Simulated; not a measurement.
P, 15 electrons, occupied as [Ne] 3s2 3p3.

Method: Dirac Kohn-Sham, revPBE, spin-unpolarised, spherical densities, finite nucleus; open shells fill j = l - 1/2 first; Fermi nuclear charge, rms radius 3.1889 fm; computed with a radial shooting solver on a logarithmic mesh with Libxc functionals.

Energy parts (hartree):
total: -342.00096
kinetic: 343.25361
electron-nucleus: -815.73647
Hartree: 153.58055
exchange-correlation: -23.09865

Orbitals (lengths in bohr, moments of r in powers of bohr; r(max) is where P^2 peaks):
orbital	occ.	eigenvalue (hartree)	<r^2>	r(max)	small-component weight
1s1/2	2	-76.59908	0.01444	0.06762	2.83e-03
2s1/2	2	-6.39629	0.3214	0.4188	4.18e-04
2p1/2	2	-4.59419	0.2936	0.3533	3.96e-04
2p3/2	4	-4.56051	0.2962	0.3550	3.93e-04
3s1/2	2	-0.51180	4.193	1.580	5.58e-05
3p1/2	2	-0.20228	6.750	1.836	3.80e-05
3p3/2	1	-0.20034	6.805	1.842	3.78e-05

The highest occupied level is 3p3/2 at -5.452 eV. The density falls to 0.001 e/bohr^3 at r = 4.26 bohr. For comparison, the ionisation energy in NIST's Atomic Spectra Database is 10.487 eV (measured). In exact Kohn-Sham theory the highest level is minus the ionisation energy, but local and semilocal functionals leave it too shallow, through self-interaction and a potential that decays too fast; potentials with the right tail come closer. The electron density at the nucleus is 2390 e/bohr^3. Summed over all electrons, <r^2> = 31.13 bohr^2, which gives a Langevin (diamagnetic) susceptibility term of -24.7 x 10^-6 cm^3/mol.

Beside tabulated values, note that spin-unpolarised runs miss the spin-polarisation part of the exchange energy of open shells.

Time and hardware: the calculation behind this took 0.06 s on one thread (processor not recorded).
